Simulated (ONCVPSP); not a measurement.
**Pseudopotential generation for Rb (Z = 37): ONCV, PBEsol, scalar-relativistic.**

* Element: Rb
* Generator: ONCVPSP 4.0.1
* Type: optimised norm-conserving Vanderbilt (ONCV)
* Functional: PBEsol
* Relativity: scalar-relativistic
* Frozen core: [Ar] 3d10
* Valence charge: 9
* Reference configuration: 4s2 4p6 5s0.5 (charge +0.5)
* Partial waves: 4s+5s: rc 2.15 bohr, ncon 4, nbas 8, qcut 5.1 1/bohr, 2 projectors; 4p: rc 2.35 bohr, ncon 4, nbas 8, qcut 5.4 1/bohr, 2 projectors, debl 0.7 Ha; d scattering state at 0.18 Ha: rc 2.35 bohr, ncon 3, nbas 7, qcut 3.9 1/bohr, 2 projectors, debl 3 Ha
* Local potential: polynomial inside 1.40 bohr (lpopt 5, dvloc0 4 Ha)
* Core correction: none

In the d channel the program set the typed energies aside and used 0.050, 3.050 Ha.

All-electron outer shells of the reference configuration (PBEsol, scalar-relativistic, ld1.x):

```tsv
shell	level (eV)	outermost node (bohr)	outermost maximum (bohr)
4s	-34.56	0.62	1.25
4p	-18.62	0.64	1.42
5s	-4.04	1.78	4.06
```

Results:

| Item | Value |
| --- | --- |
| Cutoffs needed | 9.3 Ha and 11 Ha (the cutoffs (Ha) at which the residual kinetic energy of the hardest occupied pseudo-wave falls to 1 and 0.1 mHa per electron) The cutoffs count occupied waves only; projector 2 of the d channel, the hardest unoccupied one, needs 28 Ha at the loose tolerance. |
| Ghost test | no bound ghost flagged; no localised positive-energy state flagged |
| Largest excitation error | -0.8 meV (all-electron minus pseudo) for 4s2 4p6 4d1 5s0, out of 4 test configurations |

Generation and tests took about 4 s on one core of a shared server CPU.
